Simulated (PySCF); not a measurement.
# One elementary step

Start structure (CH₇FOSi, closed shell), relaxed at PBE0-D4/def2-TZVP:

Si1  (-0.856, 1.353, -0.986)
F2  (-1.529, -0.084, -1.266)
H3  (0.616, 1.224, -1.053)
H4  (-1.324, 2.237, -2.085)
H5  (-1.323, 1.875, 0.315)
H6  (-0.675, -1.174, 0.546)
O7  (-0.057, -0.651, 1.063)
C8  (1.234, -1.196, 0.910)
H9  (1.292, -2.226, 1.279)
H10  (1.572, -1.176, -0.133)
H11  (1.915, -0.583, 1.501)
(Å)

The step: SiH₃F ([F][SiH3]) + CH₄O ([CH3][OH]) → CH₆OSi ([CH3][O][SiH3]) + HF; bonds formed: Si1–O7, F2–H6; bonds broken: Si1–F2, H6–O7. Computed with PySCF 2.14 with density fitting (its default auxiliary sets; JK sets also for MP2 and CCSD(T)) (basis: def2-TZVPP and def2-QZVPP); correlated methods freeze the cores. Extrapolation: Hartree–Fock as exp(−7.88 √X), correlation as X^−2.97. Energies below are by CCSD(T) at an estimated basis limit (MP2 extrapolated from triple and quadruple zeta, plus CCSD(T) − MP2 in triple zeta).

(1) What are the electronic barrier and the energy of the step, from the start structure to the end structure? (Judge from chemistry; the value comes from the calculation.)

The T1 diagnostic stays at or below 0.012.

Answers

(1) By the calculation: Barrier 115.1 kJ/mol; step energy 17.1 kJ/mol (uphill); reverse barrier, their difference, 98.0 kJ/mol. Barrier and step energy count from the start structure, the reverse barrier from the end structure.

The saddle point: One imaginary mode of 593i cm⁻¹.
| pair | start (Å) | saddle (Å) | end (Å) |
| --- | --- | --- | --- |
| Si1–O7 | 2.98 | 1.80 | 1.66 |
| F2–H6 | 2.28 | 1.26 | 0.94 |
| Si1–F2 | 1.61 | 1.98 | 3.84 |
| H6–O7 | 0.96 | 1.10 | 1.64 |

Zero-point energy (harmonic, PBE0-D4): ZPE is 211.4 kJ/mol at the start and 206.9 kJ/mol at the saddle, so the barrier goes from 115.1 to 110.6 kJ/mol.

The step is the kind of ligand exchange by which a precursor binds to a hydroxyl group, or is hydrolysed, in atomic layer deposition of oxides.

Labels in which every atom is bracketed show which atoms are joined, not bond orders.

For scale, one of the runs: CCSD(T)/def2-TZVPP, 233 basis functions, launched by `OMP_NUM_THREADS=4 python run.py`. Hardware: 4 CPU threads of an Arm Neoverse V1, shared host. Wall time 16 min; peak host memory 4.5 GiB.
